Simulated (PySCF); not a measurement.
PySCF input:

```python
from pyscf import gto, scf, dft

mol = gto.M(
    atom='''
    Sb   -0.00000000   -0.00000000   -1.29665455
    Sb    0.00000000    0.00000000    1.29665455
    ''',
    basis='def2-tzvpd',
    ecp='def2-tzvp',
    charge=-1,
    spin=1,
    symmetry='D2h',
    verbose=4,
)

mf = scf.UHF(mol).density_fit(auxbasis='def2-universal-jkfit')
mf.conv_tol = 1e-9
mf.max_cycle = 100
mf.max_memory = 1500
mf.kernel()
if not mf.converged:
    mf = mf.newton()
    mf.kernel(mf.make_rdm1())
mf.analyze()
```

### Question
Which total energy does the run end on?

### Answer
-478.57515 Eh (HF/def2-TZVPD).
